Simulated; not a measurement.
Lu2+, 69 electrons, occupied as [Xe] 4f14 6s1.

All-electron calculation, scalar-relativistic Kohn-Sham, PBE, spin-polarised, spherical densities, finite nucleus; open shells are filled with parallel spins first (spin-orbit coupling, left out, can overturn this in heavy ions); Fermi nuclear charge, rms radius 5.37 fm. Program: a radial shooting solver on a logarithmic mesh with Libxc functionals.

Energy parts (eV):
part                      energy
total                 -396218.50
kinetic                432815.17
electron-nucleus      -975102.32
Hartree                154223.30
exchange-correlation    -8154.65

Orbitals (lengths in bohr, moments of r in powers of bohr):
| orbital | occ. | eigenvalue (eV) | <r^4> |
|---|---|---|---|
| 1s up | 1 | -63242.80 | 7.073e-07 |
| 1s down | 1 | -63242.79 | 7.073e-07 |
| 2s up | 1 | -10780.37 | 0.0001081 |
| 2s down | 1 | -10780.36 | 0.0001081 |
| 2p up | 3 | -9487.718 | 0.00008345 |
| 2p down | 3 | -9487.709 | 0.00008345 |
| 3s up | 1 | -2456.368 | 0.004024 |
| 3s down | 1 | -2456.364 | 0.004024 |
| 3p up | 3 | -2068.295 | 0.004285 |
| 3p down | 3 | -2068.291 | 0.004285 |
| 3d up | 5 | -1601.957 | 0.003332 |
| 3d down | 5 | -1601.952 | 0.003332 |
| 4s up | 1 | -502.7660 | 0.09686 |
| 4s down | 1 | -502.7603 | 0.09685 |
| 4p up | 3 | -375.4148 | 0.1291 |
| 4p down | 3 | -375.4066 | 0.1291 |
| 4d up | 5 | -209.1732 | 0.1981 |
| 4d down | 5 | -209.1591 | 0.1981 |
| 4f up | 7 | -26.8933 | 1.369 |
| 4f down | 7 | -26.8479 | 1.319 |
| 5s up | 1 | -78.3990 | 3.518 |
| 5s down | 1 | -78.2955 | 3.488 |
| 5p up | 3 | -48.8425 | 7.336 |
| 5p down | 3 | -48.6506 | 7.169 |
| 5d up | 0 | -17.0470 | 57.20 |
| 5d down | 0 | -16.4042 | 50.47 |
| 6s up | 1 | -18.0047 | 157.2 |
| 6s down | 0 | -16.9117 | 146.6 |
| 6p up | 0 | -12.6125 | 367.8 |

The highest occupied level is 6s up at -18.005 eV. The density falls to 0.001 e/bohr^3 at r = 4.04 bohr. Spin moment in Bohr magnetons: 1.

Cost: the calculation behind this took 0.32 s (wall time) on one thread (processor not recorded).
